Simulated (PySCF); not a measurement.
H$_{7}$GaOSi$_{2}$ (SMILES [OH][Ga]([SiH3])[SiH3]), singlet, at a GFN2-xTB geometry (such geometries of metal compounds can be far from the true shape); PBE/6-31G, IEF-PCM(dichloromethane) (PySCF).

Here is a job for PySCF.
```python
from pyscf import gto, scf, dft, solvent

mol = gto.Mole()
mol.atom = '''
    Ga   -0.095296   -0.083527    0.009266
    O    -1.400759   -1.223931    0.135723
    H    -2.112029   -1.851011    0.209854
    Si   -0.880979    1.781988   -1.353157
    H     0.145920    2.818856   -1.590645
    H    -2.027452    2.478152   -0.730640
    H    -1.330051    1.337830   -2.689919
    Si    1.794992   -0.982614    1.264325
    H     2.987052   -0.108242    1.252058
    H     2.240181   -2.288112    0.731529
    H     1.460458   -1.197936    2.688397
'''
mol.basis = '6-31g'
mol.charge = 0
mol.spin = 0
mol.verbose = 4
mol.build()

mf = dft.RKS(mol)
mf.xc = 'pbe'
mf = mf.PCM()
mf.with_solvent.method = 'IEF-PCM'
mf.with_solvent.eps = 8.93
mf.kernel()
mf.analyze()
```

It wrote (shortened):

```
PySCF version 2.14.0

[INPUT] verbose = 4
[INPUT] num. atoms = 11
[INPUT] num. electrons = 74
[INPUT] charge = 0
[INPUT] spin (= nelec alpha-beta = 2S) = 0
[INPUT] symmetry False subgroup None
[INPUT] Mole.unit = angstrom
[INPUT] Symbol           X                Y                Z      unit          X                Y                Z       unit  Magmom
[INPUT]  1 Ga    -0.095296000000  -0.083527000000   0.009266000000 AA   -0.180083340767  -0.157843154007   0.017510202270 Bohr   0.0
[INPUT]  2 O     -1.400759000000  -1.223931000000   0.135723000000 AA   -2.647050876520  -2.312894385365   0.256479298804 Bohr   0.0
[INPUT]  3 H     -2.112029000000  -1.851011000000   0.209854000000 AA   -3.991156377139  -3.497903843557   0.396566586144 Bohr   0.0
[INPUT]  4 Si    -0.880979000000   1.781988000000  -1.353157000000 AA   -1.664809031493   3.367469277261  -2.557096133538 Bohr   0.0
[INPUT]  5 H      0.145920000000   2.818856000000  -1.590645000000 AA    0.275748836097   5.326865824587  -3.005883411409 Bohr   0.0
[INPUT]  6 H     -2.027452000000   2.478152000000  -0.730640000000 AA   -3.831329010702   4.683028575043  -1.380709495652 Bohr   0.0
[INPUT]  7 H     -1.330051000000   1.337830000000  -2.689919000000 AA   -2.513432121704   2.528132301227  -5.083210207264 Bohr   0.0
[INPUT]  8 Si     1.794992000000  -0.982614000000   1.264325000000 AA    3.392043275785  -1.856871346163   2.389227982441 Bohr   0.0
[INPUT]  9 H      2.987052000000  -0.108242000000   1.252058000000 AA    5.644710199834  -0.204547735175   2.366046712071 Bohr   0.0
[INPUT] 10 H      2.240181000000  -2.288112000000   0.731529000000 AA    4.233328559454  -4.323905022331   1.382389462177 Bohr   0.0
[INPUT] 11 H      1.460458000000  -1.197936000000   2.688397000000 AA    2.759865636430  -2.263770954757   5.080334044102 Bohr   0.0

nuclear repulsion = 412.257063698424
number of shells = 44
number of NR pGTOs = 232
number of NR cGTOs = 76
basis = 6-31g
ecp = {}

******** <class 'pyscf.solvent._attach_solvent.PCMRKS'> ********
method = PCMRKS
initial guess = minao
damping factor = 0
level_shift factor = 0
DIIS = <class 'pyscf.scf.diis.CDIIS'>
diis_start_cycle = 1
diis_space = 8
diis_damp = 0
SCF conv_tol = 1e-09
SCF conv_tol_grad = None
SCF max_cycles = 50
direct_scf = True
direct_scf_tol = 1e-13
XC library pyscf.dft.libxc version 7.1.2
    S. Lehtola, C. Steigemann, M. J. T. Oliveira, and M. A. L. Marques,  SoftwareX 7, 1–5 (2018)
XC functionals = pbe
    J. P. Perdew, K. Burke, and M. Ernzerhof,  Phys. Rev. Lett. 77, 3865 (1996)
    J. P. Perdew, K. Burke, and M. Ernzerhof,  Phys. Rev. Lett. 78, 1396 (1997)
    J. P. Perdew, K. Burke, and M. Ernzerhof,  Phys. Rev. Lett. 77, 3865 (1996)
    J. P. Perdew, K. Burke, and M. Ernzerhof,  Phys. Rev. Lett. 78, 1396 (1997)
radial grids:
    Treutler-Ahlrichs [JCP 102, 346 (1995); DOI:10.1063/1.469408] (M4) radial grids

becke partition: Becke, JCP 88, 2547 (1988); DOI:10.1063/1.454033
pruning grids: <function nwchem_prune>
grids dens level: 3
symmetrized grids: False
atomic radii adjust function: <function treutler_atomic_radii_adjust>
small_rho_cutoff = 0
******** <class 'pyscf.solvent.pcm.PCM'> (In testing) ********

WARN: PCM is an experimental feature. It is still in testing.
Features and APIs may be changed in the future.

lebedev_order = 29 (302 grids per sphere)
eps = 8.93
frozen = False
Set gradient conv threshold to 3.16228e-05
Initial guess from minao.
tot grids = 142008
PCM E_diel = -0.000834376160970039
Solvent Energy = -0.000834376160970039
init E= -2581.62677142454
  HOMO = -0.25383190535386  LUMO = -0.0911788578704922  gap/eV = 4.42601
PCM E_diel = -0.0102957839766733
Solvent Energy = -0.0102957839766733
cycle= 1 E= -2581.98368196364  delta_E= -0.357  |g|= 0.904  |ddm|= 2.99
  HOMO = -0.0365394483670758  LUMO = -0.0323872902639768  gap/eV = 0.11299
PCM E_diel = -0.534411715660638
Solvent Energy = -0.534411715660638
cycle= 2 E= -2578.11023872713  delta_E= 3.87  |g|= 2.96  |ddm|= 8.04
  HOMO = -0.202371437127384  LUMO = -0.0661457634586364  gap/eV = 3.70689
PCM E_diel = -0.00909018110468564
Solvent Energy = -0.00909018110468564
cycle= 3 E= -2582.09787575251  delta_E= -3.99  |g|= 0.424  |ddm|= 8.02
  HOMO = -0.216346831417503  LUMO = -0.0686595368125347  gap/eV = 4.01878
PCM E_diel = -0.0060282183687788
Solvent Energy = -0.0060282183687788
cycle= 4 E= -2582.13943413965  delta_E= -0.0416  |g|=  0.2  |ddm|= 0.804
  HOMO = -0.207874391426426  LUMO = -0.0703061688599469  gap/eV = 3.74342
PCM E_diel = -0.00545927991582559
Solvent Energy = -0.00545927991582559
cycle= 5 E= -2582.14737204  delta_E= -0.00794  |g|= 0.0584  |ddm|= 0.285
  HOMO = -0.204414419808753  LUMO = -0.0676871294865586  gap/eV = 3.72054
PCM E_diel = -0.00544963737899731
Solvent Energy = -0.00544963737899731
cycle= 6 E= -2582.14772329999  delta_E= -0.000351  |g|= 0.0127  |ddm|= 0.054
  HOMO = -0.205496510753017  LUMO = -0.0678645287973647  gap/eV = 3.74516
PCM E_diel = -0.00546582920941635
Solvent Energy = -0.00546582920941635
cycle= 7 E= -2582.14777720977  delta_E= -5.39e-05  |g|= 0.00174  |ddm|= 0.0235
  HOMO = -0.205419362361284  LUMO = -0.0678741886630085  gap/eV = 3.74279
PCM E_diel = -0.00546550062146288
Solvent Energy = -0.00546550062146288
cycle= 8 E= -2582.14777807576  delta_E= -8.66e-07  |g|= 0.000361  |ddm|= 0.00266
  HOMO = -0.205436009175494  LUMO = -0.067903436058129  gap/eV = 3.74245
PCM E_diel = -0.00546316089656876
Solvent Energy = -0.00546316089656876
cycle= 9 E= -2582.14777811175  delta_E= -3.6e-08  |g|= 0.000129  |ddm|= 0.000636
  HOMO = -0.205424122606743  LUMO = -0.067894219593728  gap/eV = 3.74238
PCM E_diel = -0.0054631819195922
Solvent Energy = -0.0054631819195922
cycle= 10 E= -2582.14777811588  delta_E= -4.13e-09  |g|= 2.08e-05  |ddm|= 0.000232
  HOMO = -0.205423492070217  LUMO = -0.0678948108592481  gap/eV = 3.74235
PCM E_diel = -0.00546304912051486
Solvent Energy = -0.00546304912051486
cycle= 11 E= -2582.14777811598  delta_E= -1e-10  |g|= 5.02e-06  |ddm|= 3.9e-05
  HOMO = -0.205423603698915  LUMO = -0.0678948332724105  gap/eV = 3.74235
PCM E_diel = -0.00546308247780886
Solvent Energy = -0.00546308247780886
Extra cycle  E= -2582.14777811598  delta_E= -9.09e-12  |g|= 6.72e-06  |ddm|= 2.5e-05
converged SCF energy = -2582.14777811598
**** SCF Summaries ****
Total Energy =                       -2582.147778115984693
Nuclear Repulsion Energy =             412.257063698424417
One-electron Energy =                -4417.391789911063825
Two-electron Energy =                 1422.992411179132660
Two-electron Coulomb Energy =         1550.437017542040394
DFT Exchange-Correlation Energy =     -127.444606362907635
HOMO-LUMO gap [eV] =                     3.742348460931561
**** MO energy ****
MO #1   energy= -370.854863408643  occ= 2
MO #2   energy= -65.3903167657365  occ= 2
MO #3   energy= -65.3903108356196  occ= 2
MO #4   energy= -45.2815577808832  occ= 2
MO #5   energy= -40.1292993979409  occ= 2
MO #6   energy= -40.126641201264   occ= 2
MO #7   energy= -40.1261369318791  occ= 2
MO #8   energy= -18.7391596757472  occ= 2
MO #9   energy= -5.22710670966402  occ= 2
MO #10  energy= -5.04669811152439  occ= 2
MO #11  energy= -5.04668226689025  occ= 2
MO #12  energy= -3.55776795082086  occ= 2
MO #13  energy= -3.55238826664851  occ= 2
MO #14  energy= -3.54956442402857  occ= 2
MO #15  energy= -3.45677277651258  occ= 2
MO #16  energy= -3.45676159904189  occ= 2
MO #17  energy= -3.45672003652757  occ= 2
MO #18  energy= -3.45671109001477  occ= 2
MO #19  energy= -3.45633915079067  occ= 2
MO #20  energy= -3.45632208701292  occ= 2
MO #21  energy= -0.873286780803957 occ= 2
MO #22  energy= -0.676829259039583 occ= 2
MO #23  energy= -0.669075104045667 occ= 2
MO #24  energy= -0.668982132553803 occ= 2
MO #25  energy= -0.666012571116036 occ= 2
MO #26  energy= -0.6648732628369   occ= 2
MO #27  energy= -0.500548115025353 occ= 2
MO #28  energy= -0.48616668067916  occ= 2
MO #29  energy= -0.456164607513299 occ= 2
MO #30  energy= -0.312380142661575 occ= 2
MO #31  energy= -0.311517506627235 occ= 2
MO #32  energy= -0.308595154404314 occ= 2
MO #33  energy= -0.307071931250694 occ= 2
MO #34  energy= -0.296263072660446 occ= 2
MO #35  energy= -0.268349849046786 occ= 2
MO #36  energy= -0.253510603285264 occ= 2
MO #37  energy= -0.205423603698915 occ= 2
MO #38  energy= -0.0678948332724105 occ= 0
MO #39  energy= -0.0346504983208091 occ= 0
MO #40  energy= -0.00832611054184129 occ= 0
MO #41  energy= 0.045438085215696  occ= 0
MO #42  energy= 0.0463418324304035 occ= 0
MO #43  energy= 0.0574492875653552 occ= 0
MO #44  energy= 0.0584886852665283 occ= 0
MO #45  energy= 0.0866361553752297 occ= 0
 ** Mulliken pop on meta-lowdin orthogonal AOs  **
 ** Mulliken pop  **
 ** Mulliken atomic charges  **
charge of    0Ga =      0.41611
charge of    1O =     -0.64746
charge of    2H =      0.34992
charge of    3Si =      0.03569
charge of    4H =     -0.03841
charge of    5H =     -0.02818
charge of    6H =     -0.02825
charge of    7Si =      0.03542
charge of    8H =     -0.03836
charge of    9H =     -0.02824
charge of   10H =     -0.02824
Dipole moment(X, Y, Z, Debye): -0.57854, -0.51797,  0.07296
```
